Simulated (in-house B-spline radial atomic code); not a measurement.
Configurations of Bh, with energies counted from [Rn] 5f14 6d5 7s2. Computed with a radial B-spline atomic code at the basis-set limit: Dirac-Hartree-Fock, average of configuration, Fermi nucleus of rms radius 5.97332 fm. Energies include first-order Breit, QED and recoil terms.

Occupations are held fixed; configurations that lie above the ionisation limit could autoionise.

| configuration | E - E(ref) (eV) | highest orbital | its <r> (bohr) |
| --- | --- | --- | --- |
| [Rn] 5f14 6d6 7s1 | 2.6932 | 6d5/2 | 2.326 |
| [Rn] 5f14 6d4 7s2 11s1 | 6.707 | 11s1/2 | 43.89 |
| [Rn] 5f14 5g1 6d5 7s1 | 8.162 | 5g7/2 | 27.5 |
| [Rn] 5f14 6d5 6g1 7s1 | 8.3283 | 6g7/2 | 44 |
| [Rn] 5f13 6d5 7s2 8p1 | 39.824 | 8p3/2 | 12.96 |

(1) Order these further configurations by energy, lowest first.
A. [Xe] 4f14 5d10 5f14 6s2 6p5 6d5 7s2 7f1
B. [Rn] 5f14 6d5 6f1 7s1
C. [Rn] 5f14 6d5 7s1 8p1
D. [Rn] 5f14 6d4 7s2 7g1
E. [Xe] 4f14 5d10 5f14 6s2 6p5 6d5 6f1 7s2

Results:

(1) D (6.8956 eV), C (7.198 eV), B (7.8547 eV), E (53.051 eV), A (53.357 eV).

Time and hardware: 11 timed runs behind this took 2.1 to 12 s of wall time each (median 7.6 s), on one thread (processor not recorded).
